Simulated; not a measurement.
The cadmium ion Cd43+, 5 electrons, occupied as [He] 2s2 2p1. Calculated with a radial shooting solver on a logarithmic mesh with Libxc functionals: scalar-relativistic Kohn-Sham, B86b exchange with PBE correlation, spin-polarised, spherical densities, point nucleus; open shells are filled with parallel spins first (spin-orbit coupling, left out, can overturn this in heavy ions).

Unscreened Slater integrals over Kohn-Sham orbitals (eV). They are taken over the spin-up orbitals. Empty in this configuration: 3s.

| integral | value |
|---|---|
| F0(2p,2p) | 231.05 |
| F2(2p,2p) | 110.70 |
| F0(2p,2s) | 210.29 |
| G1(2p,2s) | 117.66 |
| F0(2p,1s) | 311.75 |
| G1(2p,1s) | 61.970 |
| F0(2p,3s) | 110.49 |
| G1(2p,3s) | 11.901 |
| F0(2s,2s) | 197.44 |
| F0(2s,1s) | 277.28 |
| G0(2s,1s) | 28.466 |
| F0(2s,3s) | 107.74 |
| G0(2s,3s) | 9.4931 |
| F0(1s,1s) | 847.24 |
| F0(1s,3s) | 127.35 |
| G0(1s,3s) | 7.1141 |
| F0(3s,3s) | 84.607 |

Derived for the open shells (J is the average intra-shell exchange parameter used in DFT+U). 2p: J = F2/5 = 22.14 eV.

The run behind this took 0.12 s of wall time on one thread of Arm Neoverse N1. The host was shared with other jobs.
